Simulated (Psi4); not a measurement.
H2Si2 (SMILES [SiH].[SiH]), singlet, at a GFN2-xTB geometry; PBE0/def2-SVP, TDDFT in Psi4 1.11.

Psi4 was given this input:
```
memory 2 GB

molecule mol {
0 1
Si    0.592711    0.958450   -0.039266
Si   -0.590850   -0.957602   -0.073270
H     1.727581    0.444229    0.819916
H    -1.753624   -0.456103    0.755588
symmetry c1
}

set {
  basis def2-svp
  reference rks
  puream true
  save_jk true
  tdscf_states [5]
  tdscf_tda false
  d_convergence 1e-8
}

energy('td-pbe0')
print_variables()
```

### Question
Write the output that Psi4 gives for this input, abridged.

### Answer

```
   => Loading Basis Set <=

    Name: DEF2-SVP
    Role: ORBITAL
    Keyword: BASIS

         ---------------------------------------------------------
                                   SCF
               by Justin Turney, Rob Parrish, Andy Simmonett
                          and Daniel G. A. Smith
                              RKS Reference
         ---------------------------------------------------------

  ==> Geometry <==

    Molecular point group: c1
    Full point group: C1

    Geometry (in Angstrom), charge = 0, multiplicity = 1:

       Center              X                  Y                   Z               Mass
    ------------   -----------------  -----------------  -----------------  -----------------
         SI           0.592265623180     0.958247177505    -0.012345309800    27.976926534650
         SI          -0.591295376820    -0.957804822495    -0.046349309800    27.976926534650
         H            1.727135623180     0.444026177505     0.846836690200     1.007825032230
         H           -1.754069376820    -0.456305822495     0.782508690200     1.007825032230

  Running in c1 symmetry.

  Rotational constants: A =      3.86734  B =      0.22211  C =      0.21756 [cm^-1]
  Rotational constants: A = 115939.85735  B =   6658.66989  C =   6522.36344 [MHz]
  Nuclear repulsion =   61.179713174135784

  Charge       = 0
  Multiplicity = 1
  Electrons    = 30
  Nalpha       = 15
  Nbeta        = 15

  ==> Algorithm <==

  SCF Algorithm Type is DF.
  DIIS enabled.
  MOM disabled.
  Fractional occupation disabled.
  Guess Type is SAD.
  Energy threshold   = 1.00e-06
  Density threshold  = 1.00e-08
  Integral threshold = 1.00e-12

  ==> Primary Basis <==

  Basis Set: DEF2-SVP
    Blend: DEF2-SVP
    Number of shells: 22
    Number of basis functions: 46
    Number of Cartesian functions: 48
    Spherical Harmonics?: true
    Max angular momentum: 2

  ==> DFT Potential <==

   => LibXC <=

    Version 7.1.2
    S. Lehtola, C. Steigemann, M. J. T. Oliveira, and M. A. L. Marques,  SoftwareX 7, 1–5 (2018) (10.1016/j.softx.2017.11.002)

   => Composite Functional: PBE0 <=

    PBE0 Hyb-GGA Exchange-Correlation Functional

    C. Adamo and V. Barone,  J. Chem. Phys. 110, 6158 (1999) (10.1063/1.478522)
    M. Ernzerhof and G. E. Scuseria,  J. Chem. Phys. 110, 5029 (1999) (10.1063/1.478401)

    Deriv               =              1
    GGA                 =           TRUE
    Meta                =          FALSE

    Exchange Hybrid     =           TRUE
    MP2 Hybrid          =          FALSE

   => Exchange Functionals <=

    0.7500   Perdew, Burke & Ernzerhof

   => Exact (HF) Exchange <=

    0.2500               HF

   => Correlation Functionals <=

    1.0000   Perdew, Burke & Ernzerhof

   => LibXC Density Thresholds  <==

    XC_HYB_GGA_XC_PBEH:  1.00E-15

   => Molecular Quadrature <=

    Radial Scheme          =       TREUTLER
    Pruning Scheme         =           NONE
    Nuclear Scheme         =       TREUTLER

    Blocking Scheme        =         OCTREE
    BS radius alpha        =              1
    Pruning alpha          =              1
    Radial Points          =             75
    Spherical Points       =            302
    Total Points           =          85883
    Total Blocks           =            703
    Max Points             =            256
    Max Functions          =             45
    Weights Tolerance      =       1.00E-15

   => Loading Basis Set <=

    Name: (DEF2-SVP AUX)
    Role: JKFIT
    Keyword: DF_BASIS_SCF

  ==> Integral Setup <==

  SCF_SUBTYPE=INCORE selected. In-core MEM_DF algorithm will be used.
  Using in-core AOs.

  ==> MemDFJK: Density-Fitted J/K Matrices <==

    J tasked:                   Yes
    K tasked:                   Yes
    wK tasked:                   No
    Algorithm:                 Core
    Schwarz Cutoff:           1E-12
    Mask sparsity (%):       0.2836
    Fitting Condition:        1E-10

   => Auxiliary Basis Set <=

  Basis Set: (DEF2-SVP AUX)
    Blend: DEF2-UNIVERSAL-JKFIT
    Number of shells: 88
    Number of basis functions: 292
    Number of Cartesian functions: 350
    Spherical Harmonics?: true
    Max angular momentum: 4

  Minimum eigenvalue in the overlap matrix is 1.1505626764E-02.
  Reciprocal condition number of the overlap matrix is 2.9470836725E-03.
    Using symmetric orthogonalization.

  ==> Pre-Iterations <==

  SCF Guess: Superposition of Atomic Densities via on-the-fly atomic UHF (no occupation information).

   -------------------------
    Irrep   Nso     Nmo
   -------------------------
     A         46      46
   -------------------------
    Total      46      46
   -------------------------

  ==> Iterations <==

                           Total Energy        Delta E     RMS |[F,P]|

   @DF-RKS iter SAD:  -579.18371395132158   -5.79184e+02   0.00000e+00
   @DF-RKS iter   1:  -579.58870118002471   -4.04987e-01   4.35701e-03 DIIS/ADIIS
   @DF-RKS iter   2:  -579.61006108539448   -2.13599e-02   2.89376e-03 DIIS/ADIIS
   @DF-RKS iter   3:  -579.62560443889765   -1.55434e-02   3.26516e-04 DIIS/ADIIS
   @DF-RKS iter   4:  -579.62589430444723   -2.89866e-04   9.47056e-05 DIIS
   @DF-RKS iter   5:  -579.62592618257543   -3.18781e-05   3.58348e-05 DIIS
   @DF-RKS iter   6:  -579.62593176124062   -5.57867e-06   1.02506e-05 DIIS
   @DF-RKS iter   7:  -579.62593292002362   -1.15878e-06   1.50321e-06 DIIS
   @DF-RKS iter   8:  -579.62593293462965   -1.46060e-08   5.88656e-07 DIIS
   @DF-RKS iter   9:  -579.62593293630414   -1.67449e-09   7.98771e-08 DIIS
   @DF-RKS iter  10:  -579.62593293632040   -1.62572e-11   8.87301e-08 DIIS
   @DF-RKS iter  11:  -579.62593293634006   -1.96678e-11   7.89023e-09 DIIS
  Energy and wave function converged.

  ==> Post-Iterations <==

   Electrons on quadrature grid:
      Ntotal   =   29.9999978166 ; deviation = -2.183e-06

    Orbital Energies [Eh]
    ---------------------

    Doubly Occupied:

[...]
    Virtual:

[...]
      46A      2.064553

[...]
  @DF-RKS Final Energy:  -579.62593293634006
    Total Energy =                       -579.6259329363401775
[...]
 Magnitude           :                                                    0.3925524

 ------------------------------------------------------------------------------------

******************************************************************************************
**********                               WARNING                                **********
**********       The names of excited state variables changed between 1.5       **********
**********     and 1.6. For a quick solution, remove the symmetry specifier     **********
**********   from the variable name. For full details, see 'Notes on Psivars'   **********
**********                        in the documentation.                         **********
******************************************************************************************

         ---------------------------------------------------------
                         TDSCF excitation energies
                 by Andrew M. James and Daniel G. A. Smith
         ---------------------------------------------------------

  ==> Options <==

     Residual threshold  : 1.0000e-06
     Initial guess       : denominators
     Reference           : RHF
     Solver type         : RPA (Hamiltonian)

  ==> Requested Excitations <==

      5 singlet states with A symmetry

  ==> Seeking the lowest 5 singlet states with A symmetry

                        Generalized Hamiltonian Solver
                              By Andrew M. James

  ==> Options <==

    Max number of iterations        = 60
    Eigenvector tolerance           = 1.0000e-06
    Max number of expansion vectors = 1500

  => Iterations <=
                              Max[D[value]]     Max[|R|]   # vectors
  HamiltonianSolver iter   1:   1.57310e-01  1.06368e-01     20
  HamiltonianSolver iter   2:   4.77525e-03  2.02004e-02     30
  HamiltonianSolver iter   3:   9.73453e-05  2.78734e-03     40
  HamiltonianSolver iter   4:   1.32847e-06  2.78709e-04     50
  HamiltonianSolver iter   5:   1.14580e-08  4.19156e-05     60
  HamiltonianSolver iter   6:   1.85035e-10  4.67956e-06     70
  HamiltonianSolver iter   7:   2.08353e-12  6.89615e-07     76      Converged

******************************************************************************************
**********                               WARNING                                **********
**********  Length-gauge rotatory strengths are **NOT** gauge-origin invariant  **********
******************************************************************************************

                                    Excitation Energy         Total Energy        Oscillator Strength             Rotatory Strength
     #   Sym: GS->ES (Trans)        au              eV              au          au (length)    au (velocity)    au (length)    au (velocity)
    ---- -------------------- --------------- --------------- --------------- --------------- --------------- --------------- ---------------
     1        A->A (1 A)       0.04424         1.20372        -579.58170       0.0004          0.0134          0.0694          0.4141
     2        A->A (1 A)       0.08660         2.35654        -579.53933       0.0199          0.0186         -0.3787         -0.4503
     3        A->A (1 A)       0.13642         3.71205        -579.48952       0.0863          0.0702          0.5533          0.4932
     4        A->A (1 A)       0.14601         3.97312        -579.47992       0.0140          0.0278         -0.0276         -0.0389
     5        A->A (1 A)       0.15372         4.18306        -579.47221       0.0015          0.0019          0.0487          0.0549

Contributing excitations and de-excitations
Only contributions with abs(coeff) > 1.00e-01 will be printed:

Excited State    1 (1 A):   0.04424 au   1030.00 nm f = 0.0004
  Sums of squares: Xssq =  1.023183e+00; Yssq =  2.318263e-02; Xssq - Yssq =  1.000000e+00
     15a  ->  16a     1.008207 (101.648%)
     15a  <-  16a    -0.143053 ( 2.046%)

Excited State    2 (1 A):   0.08660 au   526.13 nm f = 0.0199
  Sums of squares: Xssq =  1.016812e+00; Yssq =  1.681161e-02; Xssq - Yssq =  1.000000e+00
     14a  ->  16a     0.304372 ( 9.264%)
     15a  ->  17a    -0.952449 (90.716%)
     15a  <-  17a     0.116087 ( 1.348%)

Excited State    3 (1 A):   0.13642 au   334.00 nm f = 0.0863
  Sums of squares: Xssq =  1.021028e+00; Yssq =  2.102838e-02; Xssq - Yssq =  1.000000e+00
     13a  ->  17a     0.333002 (11.089%)
     14a  ->  16a    -0.890057 (79.220%)
     15a  ->  17a    -0.249803 ( 6.240%)
     15a  ->  18a    -0.108196 ( 1.171%)
     15a  ->  20a    -0.167693 ( 2.812%)
     14a  <-  16a     0.103388 ( 1.069%)

Excited State    4 (1 A):   0.14601 au   312.06 nm f = 0.0140
  Sums of squares: Xssq =  1.007056e+00; Yssq =  7.055683e-03; Xssq - Yssq =  1.000000e+00
     13a  ->  16a     0.586416 (34.388%)
     14a  ->  17a    -0.806865 (65.103%)

Excited State    5 (1 A):   0.15372 au   296.40 nm f = 0.0015
  Sums of squares: Xssq =  1.003367e+00; Yssq =  3.367008e-03; Xssq - Yssq =  1.000000e+00
     13a  ->  16a     0.804278 (64.686%)
     14a  ->  17a     0.585851 (34.322%)

******************************************************************************************
**********                               WARNING                                **********
**********       The names of excited state variables changed between 1.5       **********
**********     and 1.6. For a quick solution, remove the symmetry specifier     **********
**********   from the variable name. For full details, see 'Notes on Psivars'   **********
**********                        in the documentation.                         **********
******************************************************************************************

  Variable Map:
  ----------------------------------------------------------------------------
[...]
  Array Variable Map:
  ----------------------------------------------------------------------------
[...]
[...]
```
